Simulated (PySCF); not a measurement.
## U(65+): ionisation energy

U(65+) [Ar] 3d9 [3d3/2^4 3d5/2^5, M_J = 5/2] → U(66+) [Ar] 3d8 [3d3/2^4 3d5/2^4, M_J = 4], as a difference of total energies. Computed with PySCF 2.14 in an even-tempered Gaussian basis (15 s from 22 bohr⁻², ratio 2.8; 13 p from 29 bohr⁻², ratio 2.8; 8 d from 29 bohr⁻², ratio 2.8; 3 f from 100 bohr⁻², ratio 3), with the two-component X2C-1e Hamiltonian. Correlated levels: [Ne] frozen; the 72 highest virtual spinors dropped. "Screened" scales the spin-orbit matrix elements by Boettger's factors to mimic the two-electron term; Breit and QED terms are absent.

| method | ionisation energy (eV) |
| --- | --- |
| GHF (spin-free) | 7634.5 |
| GMP2 (spin-free) | 7636.0 |
| GHF (screened spin-orbit) | 7559.2 |
| GMP2 (screened spin-orbit) | 7560.6 |

Breit and QED terms and the two-electron picture change are absent.

The spin-free rows relax to the high-spin LS determinant and lack the spin-orbit shift.

The labels give the starting determinants; with spin-orbit coupling the two ends relaxed to ⟨J²⟩ = 8.75, ⟨L²⟩ = 6.17, ⟨S²⟩ = 0.92 and ⟨J²⟩ = 20.00, ⟨L²⟩ = 13.48, ⟨S²⟩ = 1.84.

For comparison: 7550 ± 30 eV (theoretical estimate listed by NIST; NIST Atomic Spectra Database, ionization energies).
